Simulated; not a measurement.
Ag(pzH)(SiH3) (C3H7AgN2Si). Charge 0, multiplicity 1. Geometry PBE-D4/def2-SVP, basis def2-TZVP.

Cartesian coordinates in Å:
```
Ag 1.165 -0.473 -0.854
C -1.353 1.410 0.066
C -2.326 1.517 1.086
C -2.070 0.442 1.936
N -0.560 0.345 0.274
N -1.009 -0.223 1.408
Si 3.026 -1.415 -2.007
H -1.186 2.047 -0.810
H -3.109 2.274 1.193
H -2.554 0.109 2.860
H -0.545 -1.062 1.761
H 3.439 -0.637 -3.241
H 2.795 -2.828 -2.502
H 4.287 -1.505 -1.170
```

```
run  HOMO (eV)  LUMO (eV)
  A      -5.84      -0.97
  B      -5.71      -1.19
  C      -5.03      -1.90
  D      -5.17      -1.76
  E      -4.94      -1.81
  F      -5.97      -0.89
```

In the def2 sets Ag takes a core potential; there is no spin–orbit coupling. B3LYP takes the VWN-RPA correlation. No other spin state of charge 0 was run.

The runs used B3LYP, PBE, PBE0, r2SCAN, r2SCAN0, revPBE. Estimate which is which.

A PBE0 (25 % exact exchange); B B3LYP (20 % exact exchange); C PBE (0 % exact exchange); D r2SCAN (0 % exact exchange); E revPBE (0 % exact exchange); F r2SCAN0 (25 % exact exchange). Exact exchange lowers occupied and raises empty levels; among semilocal functionals meta-GGAs tend to open the gap a little, and such runs are hard to tell apart. The gap grows from 3.12 eV (revPBE) to 5.08 eV (r2SCAN0).

Run times: 6 timed runs behind this (inputs of 14 atoms) took 3.6 to 10 s of wall time each (median 6.3 s), on 4 threads of Arm Neoverse V1. For example: PBE-D4/def2-TZVP single point, 4.4 s. Launch command: `dft run in.yaml --threads 4 --pin off --events-out ev --progress --plain --max-ram 4787MiB`. The hosts were shared, and the program was a development build.
